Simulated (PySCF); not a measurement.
Isomers of C6H8F4O, from PBE0-D3(BJ)/def2-SVP geometry optimisation, gas phase in PySCF. One conformer each, no zero-point energy, no frequencies.

Problem. Which is lower in electronic energy at this level?
A. `[CH3:1]/[C:2](=[CH:3]/[O:4][C:5]([F:6])([F:7])[F:8])[C@@H:9]([CH3:10])[F:11]` with C2–C3–O4–C5 152°, C1–C2–C9–C10 -85°: A = 2017, B = 543.6, C = 504.9 MHz, dipole 1.69 D
B. `[CH3:1][CH2:2][C@@:3]1([CH2:4][C:5]([F:6])([F:7])[F:8])[O:9][C@@H:10]1[F:11]` with C1–C2–C3–C4 -59°, C2–C3–C4–C5 -62°: A = 1356, B = 953.8, C = 664.6 MHz, dipole 1.88 D

Solution. A. That is `C/C(=C/OC(F)(F)F)[C@@H](C)F`, 2.8 kcal/mol below the other.

```
                      SMILES                                                                 mapped SMILES      E (Eh)  relative (kcal/mol)  relative (kJ/mol)  dipole (D)
 C/C(=C/OC(F)(F)F)[C@@H](C)F  [CH3:1]/[C:2](=[CH:3]/[O:4][C:5]([F:6])([F:7])[F:8])[C@@H:9]([CH3:10])[F:11]  -706.80016                  0.0                0.0        1.69
CC[C@@]1(CC(F)(F)F)O[C@@H]1F  [CH3:1][CH2:2][C@@:3]1([CH2:4][C:5]([F:6])([F:7])[F:8])[O:9][C@@H:10]1[F:11]  -706.79563                  2.8               11.9        1.88
```

As drawn, the lower has a C=C bond outside aromatic rings, which the higher lacks; the higher has a three-membered ring, which the lower lacks.

Run times: of two timed runs behind this (PBE0-D3(BJ)/def2-SVP geometry optimisation; inputs of 19 atoms), the shorter took 79 s of wall time and the longer 9.2 min, on one thread of AMD EPYC 9R45 (where recorded). Some hosts were shared with other jobs.
